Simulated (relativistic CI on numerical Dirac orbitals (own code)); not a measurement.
Energy levels of Bh79+

Method of calculation: Dirac-Coulomb-Breit CI, KLI orbitals optimised for each configuration, a model potential for QED, unscaled Slater integrals (own radial code, finite nucleus).

Configuration list (outside the closed core [Ne]): 3s2 3p6 3d10, 3s2 3p6 3d9 4s, 3s2 3p6 3d9 4p, 3s2 3p6 3d9 4d, 3s2 3p5 3d10 4s, 3s2 3p6 3d9 4f, 3s2 3p6 3d8 4s2, 3s2 3p5 3d10 4p, 3s2 3p6 3d8 4s 4p, 3s2 3p5 3d10 4d, 3s2 3p6 3d8 4s 4d, 3s2 3p6 3d9 5s, 3s2 3p6 3d8 4p2, 3s2 3p5 3d9 4s2, 3s2 3p5 3d10 4f, 3s2 3p6 3d9 5p, 3s 3p6 3d10 4s, 3s2 3p6 3d8 4p 4d, 3s2 3p6 3d9 5d, 3s2 3p5 3d9 4s 4p, 3s2 3p6 3d9 5f, 3s2 3p6 3d9 5g, 3s2 3p6 3d8 4d2, 3s2 3p5 3d9 4s 4d, 3s 3p6 3d10 4p, 3s2 3p5 3d9 4p2, 3s2 3p4 3d10 4s2, 3s2 3p6 3d9 6s, 3s 3p6 3d9 4s2, 3s2 3p5 3d10 5s, 3s2 3p6 3d9 6p, 3s2 3p5 3d9 4p 4d, 3s 3p6 3d10 4d, 3s2 3p6 3d9 6d, 3s2 3p4 3d10 4s 4p, 3s2 3p5 3d10 5p. Levels of other configurations are missing.

| No. | Configuration | Term | J | E (eV) | % | Landé g |
| --- | --- | --- | --- | --- | --- | --- |
| 1 | 3s2 3p6 3d10 | 1S | 0 | 0.00 | 100 |  |
| 2 | 3s2 3p6 3d9 4s | 3D | 3 | 3658.49 | 100 | 1.309 |
| 3 | 3s2 3p6 3d9 4s | 1D | 2 | 3662.13 | 59 | 1.041 |
| 4 | 3s2 3p6 3d9 4p | 3P° | 2 | 3849.19 | 49 | 1.266 |
| 5 | 3s2 3p6 3d9 4p | 3F° | 3 | 3850.53 | 45 | 1.085 |
| 6 | 3s2 3p6 3d9 4s | 3D | 1 | 4043.05 | 100 | 0.468 |
| 7 | 3s2 3p6 3d9 4s | 3D | 2 | 4044.92 | 59 | 1.073 |
| 8 | 3s2 3p6 3d9 4p | 3F° | 2 | 4232.70 | 75 | 0.738 |
| 9 | 3s2 3p6 3d9 4p | 3D° | 1 | 4239.76 | 50 | 0.807 |
| 10 | 3s2 3p6 3d9 4p | 3F° | 4 | 4607.85 | 100 | 1.229 |
| 11 | 3s2 3p6 3d9 4p | 1D° | 2 | 4608.10 | 45 | 1.197 |
| 12 | 3s2 3p6 3d9 4p | 1P° | 1 | 4609.51 | 57 | 1.080 |
| 13 | 3s2 3p6 3d9 4p | 3D° | 3 | 4616.74 | 71 | 1.217 |
| 14 | 3s2 3p5 3d10 4s | 3P° | 2 | 4687.66 | 95 | 1.461 |
| 15 | 3s2 3p5 3d10 4s | 1P° | 1 | 4694.69 | 63 | 1.130 |
| 16 | 3s2 3p6 3d9 4d | 3P | 1 | 4841.99 | 29 | 1.506 |
| 17 | 3s2 3p6 3d9 4d | 3D | 2 | 4857.88 | 28 | 1.150 |
| 18 | 3s2 3p6 3d9 4d | 3G | 4 | 4868.50 | 51 | 1.027 |
| 19 | 3s2 3p6 3d9 4d | 3F | 3 | 4875.68 | 50 | 1.063 |
| 20 | 3s2 3p5 3d10 4p | 3D | 2 | 4891.60 | 28 | 1.141 |
| 21 | 3s2 3p5 3d10 4p | 3P | 1 | 4896.58 | 30 | 1.469 |
| 22 | 3s2 3p6 3d9 4p | 3P° | 0 | 4988.02 | 100 |  |
| 23 | 3s2 3p6 3d9 4p | 3F° | 3 | 4994.73 | 53 | 1.046 |
| 24 | 3s2 3p6 3d9 4p | 3P° | 1 | 4994.85 | 52 | 1.032 |
| 25 | 3s2 3p6 3d9 4p | 3D° | 2 | 4999.76 | 53 | 1.046 |
| 26 | 3s2 3p6 3d9 4d | 1P | 1 | 5006.72 | 56 | 1.164 |
| 27 | 3s2 3p6 3d9 4d | 3G | 5 | 5009.23 | 100 | 1.181 |
| 28 | 3s2 3p6 3d9 4d | 3D | 3 | 5016.66 | 61 | 1.179 |
| 29 | 3s2 3p6 3d9 4d | 1D | 2 | 5019.05 | 48 | 1.174 |
| 30 | 3s2 3p6 3d9 4d | 3F | 4 | 5019.73 | 80 | 1.182 |
| 31 | 3s2 3p6 3d9 4d | 3P | 0 | 5065.17 | 63 |  |
| 32 | 3s2 3p6 3d9 4d | 3G | 3 | 5251.76 | 82 | 0.777 |
| 33 | 3s2 3p6 3d9 4d | 3D | 1 | 5252.03 | 55 | 0.788 |
| 34 | 3s2 3p6 3d9 4f | 3P° | 0 | 5261.40 | 100 |  |
| 35 | 3s2 3p6 3d9 4d | 3F | 2 | 5262.42 | 67 | 0.779 |
| 36 | 3s2 3p6 3d9 4f | 3P° | 1 | 5268.08 | 64 | 1.127 |
| 37 | 3s2 3p6 3d9 4f | 3H° | 5 | 5272.12 | 52 | 1.007 |
| 38 | 3s2 3p6 3d9 4f | 3D° | 2 | 5276.22 | 54 | 1.038 |
| 39 | 3s2 3p6 3d9 4f | 3F° | 3 | 5281.10 | 54 | 1.029 |
| 40 | 3s2 3p6 3d9 4f | 3G° | 4 | 5282.20 | 51 | 1.011 |
| 41 | 3s2 3p6 3d9 4d | 1S | 0 | 5309.36 | 61 |  |
| 42 | 3s2 3p6 3d9 4f | 3H° | 6 | 5315.66 | 100 | 1.149 |
| 43 | 3s2 3p6 3d9 4f | 1D° | 2 | 5318.76 | 53 | 1.108 |
| 44 | 3s2 3p6 3d9 4f | 3F° | 4 | 5326.58 | 65 | 1.143 |
| 45 | 3s2 3p6 3d9 4f | 3G° | 5 | 5329.13 | 83 | 1.149 |
| 46 | 3s2 3p6 3d9 4f | 1F° | 3 | 5330.37 | 46 | 1.123 |
| 47 | 3s2 3p6 3d9 4f | 1P° | 1 | 5364.89 | 47 | 0.950 |
| 48 | 3s2 3p6 3d9 4d | 3P | 1 | 5392.16 | 51 | 1.474 |
| 49 | 3s2 3p6 3d9 4d | 3G | 4 | 5396.40 | 49 | 1.032 |
| 50 | 3s2 3p6 3d9 4d | 3D | 2 | 5400.11 | 50 | 1.148 |
| 51 | 3s2 3p6 3d9 4d | 3F | 3 | 5403.05 | 50 | 1.067 |
| 52 | 3s2 3p5 3d10 4p | 3D | 3 | 5634.31 | 100 | 1.312 |
| 53 | 3s2 3p5 3d10 4p | 1P | 1 | 5634.76 | 56 | 1.309 |
| 54 | 3s2 3p5 3d10 4p | 3P | 2 | 5643.27 | 67 | 1.313 |
| 55 | 3s2 3p6 3d9 4f | 3H° | 4 | 5656.29 | 84 | 0.815 |
| 56 | 3s2 3p6 3d9 4f | 3F° | 2 | 5661.15 | 52 | 0.855 |
| 57 | 3s2 3p6 3d9 4f | 3G° | 3 | 5669.65 | 69 | 0.820 |
| 58 | 3s2 3p5 3d10 4p | 1S | 0 | 5678.95 | 64 |  |
| 59 | 3s2 3p6 3d9 4f | 1P° | 1 | 5695.34 | 53 | 0.910 |
| 60 | 3s2 3p6 3d9 4f | 3P° | 2 | 5700.35 | 50 | 1.286 |
| 61 | 3s2 3p6 3d9 4f | 3H° | 5 | 5705.05 | 47 | 1.024 |
| 62 | 3s2 3p6 3d9 4f | 3F° | 3 | 5711.00 | 42 | 1.132 |
| 63 | 3s2 3p6 3d9 4f | 3G° | 4 | 5713.11 | 46 | 1.061 |
| 64 | 3s2 3p5 3d10 4d | 3P° | 0 | 5889.36 | 100 |  |
| 65 | 3s2 3p5 3d10 4d | 3P° | 1 | 5896.44 | 57 | 1.071 |
| 66 | 3s2 3p5 3d10 4d | 3F° | 3 | 5896.84 | 53 | 1.044 |
| 67 | 3s2 3p5 3d10 4d | 3D° | 2 | 5902.75 | 54 | 1.050 |
| 68 | 3s2 3p5 3d10 4d | 3F° | 4 | 6038.01 | 100 | 1.231 |
| 69 | 3s2 3p5 3d10 4d | 1P° | 1 | 6041.77 | 61 | 1.075 |
| 70 | 3s2 3p5 3d10 4d | 1D° | 2 | 6041.94 | 47 | 1.194 |

Energies count from the lowest computed level; ° marks odd parity.

The mean weight of the leading LS term, summed over parents, in these 70 levels is 63 %, and that of the leading jj configuration (from the same eigenvectors) 97 %, so jj coupling describes them better and the LS labels are nominal.

At this charge energies of transitions that change n are usually good to better than 1 %, and those within a shell (Δn = 0) to a few per cent.

LS names give the leading component of a level, which can be under half, so a name can repeat, a term be missing and a line seem to break the LS rules.

The run behind this took 4.6 s on one thread (processor not recorded).
